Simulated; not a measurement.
Reaction (ligand exchange at a B–O bond): `FCOBO[SiH3]` + H–F → `FBOCF` + silanol

Program: an electronic-structure code. Geometries: PBE0-D4/def2-TZVP. ΔE: electronic, gas phase. CBS: MP2 limit from def2 TZ/QZ plus the TZ coupled-cluster correction, frozen cores. This one scheme is used for every species. DFT in def2-TZVPP. One conformer a species, not always the lowest.

Task: Is it downhill or uphill in electronic energy at CCSD(T)/CBS, and by how much? (Best estimate.)

Result: the program gave: Downhill: ΔE = -4.4 kJ/mol.

Task: What do these levels give: revPBE-D4, B97M-V, CAM-B3LYP-D4, PBE0, r2SCANh, MP2/def2-TZVPP? (Estimate.)

Result: the program gave: revPBE-D4 -7.7, B97M-V -15.2, CAM-B3LYP-D4 -11.1, PBE0 -13.1, r2SCANh -13.5, MP2/def2-TZVPP -5.7 kJ/mol.

Largest T1 diagnostic among the species: 0.013.

At CCSD(T), def2-SVP lies −5.4 kJ/mol from the extrapolated value and def2-TZVPP −2.8 kJ/mol. From BLYP to BHLYP (50 % exact exchange), in def2-TZVPP and without D4, ΔE moves by +4.7 kJ/mol.

Wall times of runs on species here: CCSD(T)/def2-TZVPP single point (4 runs), 0.25 s to 5.8 min each. They ran on 2 to 4 threads of Arm Neoverse N1 or Arm Neoverse V1 (where recorded). Some shared hosts; development build.
